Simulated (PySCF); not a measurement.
Constitutional and geometric isomers with formula CH6B2O. Gas-phase values, no solvent. One relaxed conformer stands for each flexible species; it need not be the lowest. Strings in code marks are SMILES.

The HOMO–LUMO gap from two functionals at the same geometries (B3LYP-D3(BJ)/def2-TZVP), both in PySCF: PBE-D3(BJ)/def2-TZVP and B3LYP-D3(BJ)/def2-TZVP. B3LYP has the VWN-RPA correlation part, as in Gaussian. 

```
species                                            PBE-D3(BJ)/def2-TZVP (eV)
-------------------------------------------------  -------------------------
`BCBO`                                                                  4.81
`CBBO` (C–B–B–O torsion -95°, B–B–O–H torsion 0°)                       3.69
`O(BB)C`                                                                3.47
`OC(B)B`                                                                3.72
`O(B)CB`                                                                4.32
`BOBC`                                                                  5.60
`BBCO`                                                                  3.29
`BB(C)O`                                                                3.77
```

What does B3LYP-D3(BJ)/def2-TZVP give for each?


- `BCBO`: 6.74
- `CBBO` (C–B–B–O torsion -95°, B–B–O–H torsion 0°): 5.64
- `O(BB)C`: 5.46
- `OC(B)B`: 5.76
- `O(B)CB`: 6.40
- `BOBC`: 7.57
- `BBCO`: 5.45
- `BB(C)O`: 5.76
Over these rows, drawn at random from the members with no instability flagged (it was tested for open shells, ions and some series alone), PBE minus B3LYP-D3(BJ): mean -2.01 eV, from -2.17 eV to -1.93 eV.
